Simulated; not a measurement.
Input file:

```yaml
crystal:
  periodic: [false, false, false]
  atoms:
    - { symbol: Sn, position_ang: [-0.217948, -0.114558, -0.068923] }
    - { symbol: O, position_ang: [-0.056528, -0.094669, 1.897436] }
    - { symbol: H, position_ang: [-0.535968, -0.815941, 2.320246] }
    - { symbol: O, position_ang: [1.600259, -0.359849, -0.812173] }
    - { symbol: H, position_ang: [2.171625, -0.883104, -0.237912] }
    - { symbol: H, position_ang: [-0.75646, 1.390845, -0.648883] }
    - { symbol: H, position_ang: [-1.193581, -1.474749, -0.463228] }
    - { symbol: H, position_ang: [1.305089, 2.144661, 1.046685] }
    - { symbol: H, position_ang: [1.031112, 1.813864, 1.622952] }
basis:
  gaussian: { orbitals: def2-SVP }
hamiltonian:
  xc: pbe0
  dispersion: d4
relax:
  f_tol: 0.03
  max_steps: 50
```

Launched with:

```bash
$ dft run input.yaml --threads 2 --pin off --max-ram 3072MiB --backend cpu --events-out ev --progress --plain --runs-dir out
```

Hardware: 2 threads of Arm Neoverse V1, on a shared host.

Question: Roughly how long does this run take, and how much memory?

Answer: 64 s, with a peak of 0.17 GiB, for 32 ionic steps.
